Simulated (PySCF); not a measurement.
H₅BClNO₂, singlet, at the geometry of the source list; CAMB3LYP/6-31G, polarisability by finite fields run with PySCF.

The PySCF input:
```python
from pyscf import gto, scf, dft

mol = gto.M(
    atom='''
B    -0.482800    0.487100    0.404100
Cl   -0.136700    2.203200    0.108800
O    -0.063900    0.039500    1.632200
H    -0.266600   -0.871000    1.848100
O    -1.594600    0.009100   -0.247100
H    -2.010000   -0.761400    0.135300
N     0.961700   -0.226000   -0.805300
H     1.188200   -1.210100   -0.740600
H     1.778700    0.334900   -0.600700
H     0.626100   -0.005300   -1.734800
''',
    basis='6-31g',
    charge=0,
    spin=0,
    verbose=4,
)

mf = dft.RKS(mol)
mf.xc = 'camb3lyp'
mf.conv_tol = 1e-6
mf.kernel()
h0, z, done = mf.get_hcore(), mol.intor('int1e_r')[2], []
def energy(F):
    f = mf.copy()
    f.scf_summary = {}
    f.get_hcore = lambda *a: h0 + F * z
    e = f.kernel(mf.make_rdm1())
    done.append(f.converged)
    return e
F = 0.001
alpha = -(energy(F) + energy(-F) - 2 * mf.e_tot) / F**2
print('alpha_zz =', alpha)
```

Predict the main parts of the log of this PySCF run.


```
PySCF version 2.14.0

[INPUT] verbose = 4
[INPUT] num. atoms = 10
[INPUT] num. electrons = 50
[INPUT] charge = 0
[INPUT] spin (= nelec alpha-beta = 2S) = 0
[INPUT] symmetry False subgroup None
[INPUT] Mole.unit = angstrom
[INPUT] Symbol           X                Y                Z      unit          X                Y                Z       unit  Magmom
[...]
nuclear repulsion = 233.838069967377
number of shells = 37
number of NR pGTOs = 154
number of NR cGTOs = 59
basis = 6-31g
ecp = {}

******** <class 'pyscf.dft.rks.RKS'> ********
method = RKS
initial guess = minao
damping factor = 0
level_shift factor = 0
DIIS = <class 'pyscf.scf.diis.CDIIS'>
diis_start_cycle = 1
diis_space = 8
diis_damp = 0
SCF conv_tol = 1e-06
SCF conv_tol_grad = None
SCF max_cycles = 50
direct_scf = True
direct_scf_tol = 1e-13
XC library pyscf.dft.libxc version 7.1.2
    S. Lehtola, C. Steigemann, M. J. T. Oliveira, and M. A. L. Marques,  SoftwareX 7, 1–5 (2018)
XC functionals = camb3lyp
    T. Yanai, D. P. Tew, and N. C. Handy,  Chem. Phys. Lett. 393, 51 (2004)
radial grids:
    Treutler-Ahlrichs [JCP 102, 346 (1995); DOI:10.1063/1.469408] (M4) radial grids

becke partition: Becke, JCP 88, 2547 (1988); DOI:10.1063/1.454033
pruning grids: <function nwchem_prune>
grids dens level: 3
symmetrized grids: False
atomic radii adjust function: <function treutler_atomic_radii_adjust>
small_rho_cutoff = 0
Set gradient conv threshold to 0.001
Initial guess from minao.
tot grids = 124032
init E= -693.75404262495
[...]
cycle= 1 E= -693.026763282016  delta_E= 0.727  |g|= 0.914  |ddm|= 2.82
[...]
cycle= 2 E= -693.014618417027  delta_E= 0.0121  |g|= 1.02  |ddm|= 1.59
[...]
cycle= 3 E= -693.201512506651  delta_E= -0.187  |g|= 0.0551  |ddm|= 0.757
[...]
cycle= 4 E= -693.2021314919  delta_E= -0.000619  |g|= 0.0289  |ddm|= 0.0929
[...]
cycle= 5 E= -693.20232071479  delta_E= -0.000189  |g|= 0.00558  |ddm|= 0.0291
[...]
cycle= 6 E= -693.202327794789  delta_E= -7.08e-06  |g|= 0.00155  |ddm|= 0.00706
[...]
cycle= 7 E= -693.202328453065  delta_E= -6.58e-07  |g|= 0.00019  |ddm|= 0.00223
[...]
Extra cycle  E= -693.202328463625  delta_E= -1.06e-08  |g|= 0.00012  |ddm|= 0.000497
converged SCF energy = -693.202328463625

******** <class 'pyscf.dft.rks.RKS'> ********
method = RKS
initial guess = minao
damping factor = 0
level_shift factor = 0
DIIS = <class 'pyscf.scf.diis.CDIIS'>
diis_start_cycle = 1
diis_space = 8
diis_damp = 0
SCF conv_tol = 1e-06
SCF conv_tol_grad = None
SCF max_cycles = 50
direct_scf = True
[...]
    T. Yanai, D. P. Tew, and N. C. Handy,  Chem. Phys. Lett. 393, 51 (2004)
radial grids:
    Treutler-Ahlrichs [JCP 102, 346 (1995); DOI:10.1063/1.469408] (M4) radial grids

becke partition: Becke, JCP 88, 2547 (1988); DOI:10.1063/1.454033
pruning grids: <function nwchem_prune>
grids dens level: 3
symmetrized grids: False
atomic radii adjust function: <function treutler_atomic_radii_adjust>
small_rho_cutoff = 0
Overwritten attributes  get_hcore  of <class 'pyscf.dft.rks.RKS'>
Set gradient conv threshold to 0.001
init E= -693.186219130961
[...]
cycle= 1 E= -693.186231693027  delta_E= -1.26e-05  |g|= 0.00223  |ddm|= 0.0189
[...]
cycle= 2 E= -693.186231355024  delta_E= 3.38e-07  |g|= 0.00283  |ddm|= 0.00428
[...]
cycle= 3 E= -693.186232779055  delta_E= -1.42e-06  |g|= 8.85e-05  |ddm|= 0.00194
[...]
cycle= 4 E= -693.186232783447  delta_E= -4.39e-09  |g|= 4.12e-05  |ddm|= 0.000285
[...]
Extra cycle  E= -693.186232783807  delta_E= -3.6e-10  |g|= 3.32e-05  |ddm|= 0.000116
converged SCF energy = -693.186232783807

******** <class 'pyscf.dft.rks.RKS'> ********
method = RKS
initial guess = minao
damping factor = 0
level_shift factor = 0
DIIS = <class 'pyscf.scf.diis.CDIIS'>
diis_start_cycle = 1
diis_space = 8
diis_damp = 0
SCF conv_tol = 1e-06
SCF conv_tol_grad = None
SCF max_cycles = 50
direct_scf = True
direct_scf_tol = 1e-13
XC library pyscf.dft.libxc version 7.1.2
    S. Lehtola, C. Steigemann, M. J. T. Oliveira, and M. A. L. Marques,  SoftwareX 7, 1–5 (2018)
XC functionals = camb3lyp
    T. Yanai, D. P. Tew, and N. C. Handy,  Chem. Phys. Lett. 393, 51 (2004)
radial grids:
    Treutler-Ahlrichs [JCP 102, 346 (1995); DOI:10.1063/1.469408] (M4) radial grids

becke partition: Becke, JCP 88, 2547 (1988); DOI:10.1063/1.454033
pruning grids: <function nwchem_prune>
grids dens level: 3
symmetrized grids: False
atomic radii adjust function: <function treutler_atomic_radii_adjust>
small_rho_cutoff = 0
Set gradient conv threshold to 0.001
init E= -693.21843779629
[...]
cycle= 1 E= -693.218450275359  delta_E= -1.25e-05  |g|= 0.00236  |ddm|= 0.0189
[...]
cycle= 2 E= -693.218449855691  delta_E= 4.2e-07  |g|= 0.00301  |ddm|= 0.00444
[...]
cycle= 3 E= -693.218451465918  delta_E= -1.61e-06  |g|= 8.18e-05  |ddm|= 0.00205
[...]
cycle= 4 E= -693.218451470087  delta_E= -4.17e-09  |g|= 3.64e-05  |ddm|= 0.000277
[...]
Extra cycle  E= -693.218451470371  delta_E= -2.84e-10  |g|= 3.12e-05  |ddm|= 9.9e-05
converged SCF energy = -693.218451470371
alpha_zz = 27.32692883000709
```
